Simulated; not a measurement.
Reactions of `C[SiH2]NBCl`.

Gas-phase electronic energies from the program, PBE0-D4/def2-TZVP geometries. CBS: MP2 limit from def2 TZ/QZ plus the TZ coupled-cluster correction, frozen cores. This one scheme is used for every species, atoms too. For atomizations the MP2-based limit and the directly extrapolated one differ by several kJ/mol either way, and by 10 to 25 for some Ge, Se and Sn compounds, so smaller differences from it don't rank the levels. Functionals use def2-TZVPP. No spin–orbit coupling; open shells (•) take unrestricted orbitals. Spin–orbit coupling would lower the free atoms: a little for B, C, Cl, Si. For Ge outer-core shells are correlated without core-valence functions, so the limit isn't a true one: a few kJ/mol of doubt a bond, and 10 to 20 or more in all where bonds break to atoms. Scalar relativity is left out up to krypton. One conformer a species, not always the lowest.

```json
{"reaction": "`C[SiH2]NBCl` → `NBC[SiH2]Cl`", "CCSD(T)/CBS(def2) (kJ/mol)": "?"}
{"reaction": "`C[SiH2]NBCl` + CH₄ → `CBN[SiH2]C` + HCl", "CCSD(T)/CBS(def2) (kJ/mol)": "97"}
{"reaction": "`C[SiH2]NBCl` + `[AlH2][GeH3]` → `[AlH2][BH]Cl` + `C[SiH2][NH][GeH3]`", "CCSD(T)/CBS(def2) (kJ/mol)": "?"}
{"reaction": "`C[SiH2]NBCl` + `BNC` → `BN(C)[SiH2]C` + `NBCl`", "CCSD(T)/CBS(def2) (kJ/mol)": "8"}
{"reaction": "`C[SiH2]NBCl` → B• + C• + Cl• + 7 H• + N• + Si•", "CCSD(T)/CBS(def2) (kJ/mol)": "4358"}
{"reaction": "`C[SiH2]NBCl` → `NBCl` + `C[SiH]`", "CCSD(T)/CBS(def2) (kJ/mol)": "283"}
{"reaction": "`C[SiH2]NBCl` → `C[SiH](N)BCl`", "CCSD(T)/CBS(def2) (kJ/mol)": "161"}
{"reaction": "`C[SiH2]NBCl` → `BC[SiH](N)Cl`", "CCSD(T)/CBS(def2) (kJ/mol)": "98"}
```

Fill in the missing values. (Best estimate.)

The calculation gave: `C[SiH2]NBCl` → `NBC[SiH2]Cl`: +23.8 kJ/mol; `C[SiH2]NBCl` + `[AlH2][GeH3]` → `[AlH2][BH]Cl` + `C[SiH2][NH][GeH3]`: +186.5 kJ/mol.

Largest T1 diagnostic: 0.014, for B•.

Wall times of runs on species here (2 to 15 atoms): PBE0-D4/def2-TZVPP single point (14 runs), 0.2 to 3.7 s each; PBE0-D4/def2-TZVP relaxation (14 runs), 0.65 to 72 s each; CCSD(T)/def2-TZVPP single point (14 runs), 0.25 s to 13 min each; PBE0-D4/def2-TZVP vibrational analysis (12 runs), 1.5 s to 3.6 min each. They ran on 2 to 4 threads of various Arm Neoverse and Intel Xeon processors (where recorded). Some hosts were shared with other jobs. The program was a development build.
